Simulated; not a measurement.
Values are calculated unless marked as measured or tabulated.
Bk3+, 94 electrons, occupied as [Rn] 5f8. Level of theory: scalar-relativistic Kohn-Sham, r2SCAN, spin-unpolarised, spherical densities, finite nucleus; meta-GGA in the generalised Kohn-Sham scheme; Fermi nuclear charge, rms radius 5.82 fm (estimated from 0.836 A^(1/3) + 0.57 fm) (a radial shooting solver on a logarithmic mesh with Libxc functionals).

Normalised radial functions P(r) = r R(r), r in bohr:

```
   r/bohr * 6s (the largest magnitude, 1.05, reaches the edge; | marks zero)
 0.001324                             | *
 0.001541                             |  *
 0.001809                             |  *
 0.002106                             |  *
 0.002471                             |  *
 0.002876                             |  *
 0.003376                             |   *
  0.00393                             |   *
 0.004611                             |   *
 0.005369                             |   *
   0.0063                             |  *
 0.007334                             |  *
 0.008607                             |  *
  0.01002                             | *
  0.01176                             |*
  0.01369                             *
  0.01606                            *|
   0.0187                           * |
  0.02195                         *   |
  0.02555                        *    |
  0.02998                        *    |
   0.0349                        *    |
  0.04096                        *    |
  0.04768                          *  |
  0.05596                            *|
  0.06514                             | *
  0.07644                             |    *
  0.08899                             |      *
   0.1044                             |       *
   0.1216                             |     *
   0.1427                             | *
   0.1661                         *   |
   0.1949                     *       |
   0.2269                  *          |
   0.2663                    *        |
     0.31                          *  |
   0.3638                             |     *
   0.4235                             |            *
    0.497                             |              *
   0.5786                             |           *
    0.679                             |  *
   0.7904                    *        |
   0.9276         *                   |
     1.08   *                         |
    1.267  *                          |
    1.475     *                       |
    1.731           *                 |
    2.015                 *           |
    2.365                      *      |
    2.753                          *  |
    3.231                            *|
    3.761                             *
    4.414                             *
    5.139                             *
     6.03                             *
     7.02                             *
    8.238                             *
    9.591                             *
```

6s: eigenvalue -83.480 eV, 5 radial nodes at r = 0.0139, 0.0581, 0.149, 0.327, 0.703 bohr, <r> = 1.32 bohr, 90 % of the charge inside 1.87 bohr.

Cost: the run behind this took 0.17 s of wall time on one thread (processor not recorded).
